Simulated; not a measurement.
Ideal-gas functions of `S=C1C[SiH2]1` at 500 K and 1 bar, from a frequency run at PBE0-D4/def2-TZVP.

Molar mass 88.21 g/mol, point group C1 (symmetry number 1), electronic degeneracy 1, moments of inertia 38.367, 192.215, 221.038 u Å². Harmonic wavenumbers (cm⁻¹, unscaled): 105, 296, 415, 475, 549, 615, 663, 731, 877, 914, 950, 998, 1336, 1378, 2250, 2277, 3079, 3167.

Use S(trans) = R[1.5 ln M + 2.5 ln T − 1.1517]; rotational temperatures θ = 24.2544 K / I; S(rot) = R[ln(√π/σ · √(T³/θAθBθC)) + 1.5]; for each mode x = 1.438777 ν̃/T, S = R[x/(eˣ − 1) − ln(1 − e⁻ˣ)] and H = RT x/(eˣ − 1); 1 cm⁻¹ = 0.0119627 kJ/mol; R = 8.31446 J/(mol·K).

Task: By hand: the entropy, in J/(mol·K).

Result: Translation 175.5. Rotation: θ = 0.6322, 0.1262, 0.1097 K, giving 114.4. Vibration, mode by mode: 18.30, 9.90, 7.32, 6.33, 5.33, 4.58, 4.10, 3.51, 2.52, 2.32, 2.14, 1.92, 0.88, 0.80, 0.10, 0.09, 0.01, 0.01, in all 70.1. Electronic 0.0. Sum 360.0 J/(mol·K).

Task: By hand: H − E and G − E in kJ/mol, counted from the electronic energy.

Result: Zero-point energy ½ × 21075 × 0.0119627 = 126.1; thermal vibration 20.1; translation, rotation and pV give 4 RT = 16.6. H − E = 162.8 kJ/mol, and G − E = 162.8 − 500 × 360.0/1000 = -17.2 kJ/mol.

Vibration gives 19 % of the entropy, 18.3 J/(mol·K) of it from the mode under 150 cm⁻¹: soft modes count most, and the harmonic formula is weakest for them. The sum counts one conformer and one mirror image; others add a mixing term.

Wall times of runs on this molecule (8 atoms): PBE0-D4/def2-TZVP relaxation, 36 s; PBE0-D4/def2-TZVP vibrational analysis, 1.7 min. They ran on 2 threads of Arm Neoverse V2. The hosts were shared with other jobs. The program was a development build.
